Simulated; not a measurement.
## Abstraction of H: Si(CH3)Cl3 + C2H6FSi → Si(CH2)Cl3 + C2H7FSi

Species: Si(CH3)Cl3, singlet; C2H6FSi `[CH2]C[SiH2]F`, doublet; Si(CH2)Cl3, doublet; C2H7FSi `CC[SiH2]F`, singlet. A radical takes H: the energy is the difference in strength between two C–H bonds in different surroundings.

Shapes, held fixed at every level: PBE0-D4/def2-TZVP. Flexible molecules stand in one conformer, not always the lowest. Programs: an electronic-structure code. The zero-point and thermal change to 298 K, harmonic and unscaled (PBE0-D4/def2-TZVP), is +2.0 kJ/mol.

| level | kind | ΔH(298 K) (kJ/mol) | less CCSD(T)/CBS estimate | core time (sum over the molecules) |
| --- | --- | --- | --- | --- |
| MP2/def2-SVP | perturbation theory | +13.7 | -3.9 | – |
| HF/def2-SVP | Hartree–Fock | +4.9 | -12.7 | – |
| PBE0-D4/def2-TZVPP | global hybrid | +20.9 | +3.3 | 66 s |
| r2SCAN0-D4/def2-TZVPP | global hybrid | +20.1 | +2.5 | 1.7 min |
| wB97X-V/def2-TZVPP | range-separated hybrid | +18.5 | +0.9 | 2.5 min |
| B2PLYP/def2-TZVPP | double hybrid | +18.2 | +0.6 | 87 s |
| CCSD(T)/def2-SVP | coupled cluster or CI | +12.1 | -5.5 | 97 s |
| CCSD(T)/CBS estimate | coupled cluster or CI | +17.6 | 0.0 | 56 min |

The highest level, CCSD(T)/CBS estimate, gives ΔH(298 K) = +17.6 kJ/mol; the levels span +4.9 to +20.9. The column of differences is taken from that level and isn't an error. No measured value is set beside it here. Open shells run unrestricted. The CBS estimate extrapolates MP2 from def2-TZVPP and def2-QZVPP and adds CCSD(T) − MP2 in the triple-zeta set, cores frozen. Core time is wall time times threads, on shared x86 and Arm servers, and rough.

Cost: 24 of the runs behind this (inputs of 7 to 11 atoms) took 2.1 s to 2.8 min of wall time each (median 6.8 s), on 2 to 4 threads of various AMD EPYC and Arm Neoverse processors (where recorded), plus one NVIDIA H100 GPU for one of the runs. Some hosts and some GPUs were shared, and the program was a development build.
